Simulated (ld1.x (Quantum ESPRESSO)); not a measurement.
## PBEsol RRKJ dataset for Mg (Z = 12), non-relativistic all-electron reference.

- Element: Mg (Z = 12)
- Generator: ld1.x (Quantum ESPRESSO) 7.5
- Type: norm-conserving RRKJ (Kleinman–Bylander form)
- Functional: PBEsol
- Relativity: non-relativistic
- Frozen core: [Ne]
- Valence charge: 2
- Reference configuration: 3s1.75 3p0.25
- Partial waves: 3s (bound): rc 1.80 bohr; 3p (bound): rc 2.80 bohr; 3d channel at 0.35 Ry: rc 3.00 bohr
- Local potential: all-electron potential smoothed inside 2.35 bohr (lloc = -1)
- Core correction: a·sin(br)/r model core inside 0.85 bohr
- rho0: 0.005

All-electron outer shells of the reference configuration (PBEsol, non-relativistic, ld1.x):

```json
{"shell": "2p", "level (eV)": "-47.13", "outermost node (bohr)": "–", "outermost maximum (bohr)": "0.48"}
{"shell": "3s", "level (eV)": "-4.93", "outermost node (bohr)": "0.90", "outermost maximum (bohr)": "2.56"}
{"shell": "3p", "level (eV)": "-1.52", "outermost node (bohr)": "0.96", "outermost maximum (bohr)": "3.46"}
```

Q: Does this generation succeed?

A: No. ld1.x (Quantum ESPRESSO) 7.5 stopped with "compute_chi: n is too large": the Bessel-function wave could not be built (negative determinant in compute_phi), and the routine for χ then failed on it.

Timing: the run behind this lasted 0.06 s of wall time on one thread (processor not recorded).
